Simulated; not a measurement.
Results of a calculation; reference values are marked as such.
Species: Ce2+. Configuration: [Kr] 4d10 4f2 5s2 5p5 6p1 (not the ground configuration). Code: a radial shooting solver on a logarithmic mesh with Libxc functionals. Model: scalar-relativistic Kohn-Sham, SCAN, spin-polarised, spherical densities, finite nucleus; open shells are filled with parallel spins first (spin-orbit coupling, left out, can overturn this in heavy ions); meta-GGA in the generalised Kohn-Sham scheme; Fermi nuclear charge, rms radius 4.8771 fm.

Local quantities along the radius. ELF = 1/(1 + alpha^2) is the electron localisation function; alpha = (tau - tau_W)/tau_unif compares the Pauli kinetic energy density with that of the uniform gas (summed over spins); s = |grad rho|/(2 (3 pi^2)^(1/3) rho^(4/3)) is the reduced gradient. tau is taken from the large components.

r (bohr),ELF,alpha,s
0.0016,0.999,0.02476,0.6591
0.002168,0.999,0.02652,0.5968
0.002939,0.999,0.02968,0.5568
0.004015,0.999,0.03532,0.5354
0.005441,0.998,0.04496,0.5324
0.007374,0.996,0.06266,0.5472
0.01007,0.990,0.09937,0.5827
0.01365,0.969,0.1798,0.6379
0.0185,0.875,0.3775,0.7028
0.02508,0.585,0.8421,0.7167
0.03426,0.331,1.423,0.5451
0.04643,0.429,1.154,0.3124
0.06293,0.693,0.6648,0.3056
0.08597,0.721,0.6222,0.4425
0.1165,0.426,1.160,0.4903
0.1579,0.387,1.258,0.2524
0.2157,0.716,0.6304,0.2885
0.2924,0.673,0.6971,0.5727
0.3962,0.203,1.984,0.5188
0.5413,0.615,0.7914,0.1890
0.7336,0.723,0.6183,0.4847
0.9942,0.359,1.336,0.7046
1.358,0.419,1.178,0.5322
1.841,0.701,0.6530,0.8091
2.495,0.276,1.620,1.581
3.408,0.057,4.054,1.319
4.619,0.397,1.234,1.364
6.26,0.246,1.752,3.628
8.552,0.015,8.207,13.00

On this mesh the ELF has minima near r = 0.034, 0.14, 0.40, 1.2, 3.4 bohr, which separate the shells, and maxima near 0.074 (0.75), 0.25 (0.76), 0.63 (0.75), 1.8 (0.70), 4.6 (0.40).

Cost: the run behind this took 0.29 s of wall time on one thread of AMD EPYC 7R43. The host was shared, so the time is rough.
